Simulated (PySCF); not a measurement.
NO, charge -1, singlet, at a GFN2-xTB geometry (a state made from the parent by changing its charge); BLYP/def2-TZVP (PySCF).

Here is a job for PySCF.
```python
from pyscf import gto, scf, dft

mol = gto.Mole()
mol.atom = '''
    N    -0.000000   -0.000000   -0.690493
    O     0.000000    0.000000    0.604181
'''
mol.basis = 'def2-tzvp'
mol.charge = -1
mol.spin = 0
mol.verbose = 4
mol.build()

mf = dft.RKS(mol)
mf.xc = 'blyp'
mf.level_shift = 0.5
mf.max_cycle = 100
mf.kernel()
mf.analyze()
```

**Question.** Predict the main parts of the log of this PySCF run.

**Answer.** 
```
PySCF version 2.14.0

[INPUT] verbose = 4
[INPUT] num. atoms = 2
[INPUT] num. electrons = 16
[INPUT] charge = -1
[INPUT] spin (= nelec alpha-beta = 2S) = 0
[INPUT] symmetry False subgroup None
[INPUT] Mole.unit = angstrom
[INPUT] Symbol           X                Y                Z      unit          X                Y                Z       unit  Magmom
[INPUT]  1 N      0.000000000000   0.000000000000  -0.690493000000 AA    0.000000000000   0.000000000000  -1.304842660929 Bohr   0.0
[INPUT]  2 O      0.000000000000   0.000000000000   0.604181000000 AA    0.000000000000   0.000000000000   1.141736619666 Bohr   0.0

nuclear repulsion = 22.8891008945263
number of shells = 22
number of NR pGTOs = 92
number of NR cGTOs = 62
basis = def2-tzvp
ecp = {}

******** <class 'pyscf.dft.rks.RKS'> ********
method = RKS
initial guess = minao
damping factor = 0
level_shift factor = 0.5
DIIS = <class 'pyscf.scf.diis.CDIIS'>
diis_start_cycle = 1
diis_space = 8
diis_damp = 0
SCF conv_tol = 1e-09
SCF conv_tol_grad = None
SCF max_cycles = 100
direct_scf = True
direct_scf_tol = 1e-13
XC library pyscf.dft.libxc version 7.1.2
    S. Lehtola, C. Steigemann, M. J. T. Oliveira, and M. A. L. Marques,  SoftwareX 7, 1–5 (2018)
XC functionals = blyp
    A. D. Becke,  Phys. Rev. A 38, 3098 (1988)
    C. Lee, W. Yang, and R. G. Parr,  Phys. Rev. B 37, 785 (1988)
    B. Miehlich, A. Savin, H. Stoll, and H. Preuss,  Chem. Phys. Lett. 157, 200 (1989)
radial grids:
    Treutler-Ahlrichs [JCP 102, 346 (1995); DOI:10.1063/1.469408] (M4) radial grids

becke partition: Becke, JCP 88, 2547 (1988); DOI:10.1063/1.454033
pruning grids: <function nwchem_prune>
grids dens level: 3
symmetrized grids: False
atomic radii adjust function: <function treutler_atomic_radii_adjust>
small_rho_cutoff = 0
Set gradient conv threshold to 3.16228e-05
Initial guess from minao.
tot grids = 27984
init E= -129.929536402686

WARN: HOMO 0.131857810330379 == LUMO 0.131857810330427

cycle= 1 E= -129.77106240712  delta_E= 0.158  |g|= 0.707  |ddm|= 1.35
  HOMO = 0.339099958577215  LUMO = 0.75686075920116  gap/eV = 11.36785
cycle= 2 E= -129.795820224341  delta_E= -0.0248  |g|= 0.768  |ddm|= 0.81
  HOMO = 0.240822640553993  LUMO = 0.711092126260013  gap/eV = 12.79668
cycle= 3 E= -129.869571675187  delta_E= -0.0738  |g|= 0.296  |ddm|= 0.297
  HOMO = 0.19931520085165  LUMO = 0.673651239417502  gap/eV = 12.90734
cycle= 4 E= -129.882487002646  delta_E= -0.0129  |g|= 0.12  |ddm|= 0.115
  HOMO = 0.19965528871915  LUMO = 0.674556380658366  gap/eV = 12.92272
cycle= 5 E= -129.885085646013  delta_E= -0.0026  |g|= 0.0369  |ddm|= 0.0543
  HOMO = 0.197513934141924  LUMO = 0.672882746622228  gap/eV = 12.93544
cycle= 6 E= -129.885392825726  delta_E= -0.000307  |g|= 0.0131  |ddm|= 0.0224
  HOMO = 0.198169545098771  LUMO = 0.673601946685558  gap/eV = 12.93717
cycle= 7 E= -129.885437210438  delta_E= -4.44e-05  |g|= 0.00709  |ddm|= 0.00932
  HOMO = 0.198043230853912  LUMO = 0.673500352837102  gap/eV = 12.93785
cycle= 8 E= -129.885449959643  delta_E= -1.27e-05  |g|= 0.00393  |ddm|= 0.00448
  HOMO = 0.198059275386797  LUMO = 0.673522545670565  gap/eV = 12.93801
cycle= 9 E= -129.885453474834  delta_E= -3.52e-06  |g|= 0.00258  |ddm|= 0.00212
  HOMO = 0.198051060528861  LUMO = 0.673514936974705  gap/eV = 12.93803
cycle= 10 E= -129.885454851589  delta_E= -1.38e-06  |g|= 0.00165  |ddm|= 0.0011
  HOMO = 0.19803608795899  LUMO = 0.673500587738872  gap/eV = 12.93805
cycle= 11 E= -129.885455386223  delta_E= -5.35e-07  |g|= 0.00108  |ddm|= 0.000625
  HOMO = 0.198019411185129  LUMO = 0.673484870330796  gap/eV = 12.93807
cycle= 12 E= -129.885455587475  delta_E= -2.01e-07  |g|= 0.00077  |ddm|= 0.000368
  HOMO = 0.198021438640929  LUMO = 0.673486753236617  gap/eV = 12.93807
cycle= 13 E= -129.885455685496  delta_E= -9.8e-08  |g|= 0.000529  |ddm|= 0.000221
  HOMO = 0.198023607294246  LUMO = 0.673488683727115  gap/eV = 12.93806
cycle= 14 E= -129.885455730175  delta_E= -4.47e-08  |g|= 0.000364  |ddm|= 0.000138
  HOMO = 0.198022749894655  LUMO = 0.673487822338956  gap/eV = 12.93806
cycle= 15 E= -129.885455751147  delta_E= -2.1e-08  |g|= 0.00025  |ddm|= 8.93e-05
  HOMO = 0.198021199152009  LUMO = 0.673486357489459  gap/eV = 12.93807
cycle= 16 E= -129.885455760673  delta_E= -9.53e-09  |g|= 0.000174  |ddm|= 5.88e-05
  HOMO = 0.198021600702752  LUMO = 0.673486720596912  gap/eV = 12.93806
cycle= 17 E= -129.885455765379  delta_E= -4.71e-09  |g|= 0.000119  |ddm|= 3.96e-05
  HOMO = 0.19802179340256  LUMO = 0.673486904487959  gap/eV = 12.93806
cycle= 18 E= -129.885455767555  delta_E= -2.18e-09  |g|= 8.12e-05  |ddm|= 2.65e-05
  HOMO = 0.198021780119589  LUMO = 0.673486887051034  gap/eV = 12.93806
cycle= 19 E= -129.885455768574  delta_E= -1.02e-09  |g|= 5.54e-05  |ddm|= 1.8e-05
  HOMO = 0.198021741400325  LUMO = 0.673486848728018  gap/eV = 12.93806
cycle= 20 E= -129.885455769047  delta_E= -4.74e-10  |g|= 3.78e-05  |ddm|= 1.22e-05
  HOMO = 0.198021722691379  LUMO = 0.673486831797504  gap/eV = 12.93806
cycle= 21 E= -129.885455769268  delta_E= -2.2e-10  |g|= 2.59e-05  |ddm|= 8.3e-06
  HOMO = 0.173487453788745  LUMO = 0.198022479653133  gap/eV = 0.66763
Extra cycle  E= -129.880141758661  delta_E= 0.00531  |g|= 0.179  |ddm|= 2.19
SCF not converged.
SCF energy = -129.880141758661
**** SCF Summaries ****
Total Energy =                        -129.880141758661011
Nuclear Repulsion Energy =              22.889100894526344
One-electron Energy =                 -228.243055470025126
Two-electron Energy =                   75.473812816837778
Two-electron Coulomb Energy =           91.078625408737679
DFT Exchange-Correlation Energy =      -15.604812591899897
HOMO-LUMO gap [eV] =                     0.667632059806536
**** MO energy ****
MO #1   energy= -18.5071543486583  occ= 2
MO #2   energy= -13.7341760629054  occ= 2
MO #3   energy= -0.664212122322979 occ= 2
MO #4   energy= -0.255277583852681 occ= 2
MO #5   energy= -0.0573162019550533 occ= 2
MO #6   energy= -0.0477256681845401 occ= 2
MO #7   energy= -0.0301146507395703 occ= 2
MO #8   energy= 0.173487453788745  occ= 2
MO #9   energy= 0.198022479653133  occ= 0
MO #10  energy= 0.412858561621363  occ= 0
MO #11  energy= 0.482491224204679  occ= 0
MO #12  energy= 0.566189006952476  occ= 0
MO #13  energy= 0.58164937364504   occ= 0
MO #14  energy= 0.624311287174688  occ= 0
MO #15  energy= 0.662130836914483  occ= 0
MO #16  energy= 0.695972787666038  occ= 0
 ** Mulliken pop on meta-lowdin orthogonal AOs  **
 ** Mulliken pop  **
 ** Mulliken atomic charges  **
charge of    0N =     -0.51774
charge of    1O =     -0.48226

WARN: System has nonzero charge -1; the dipole moment is origin-dependent.
Location of origin: [0. 0. 0.]

Dipole moment(X, Y, Z, Debye):  0.00000, -0.00000,  0.95044
```

Convergence was not reached.
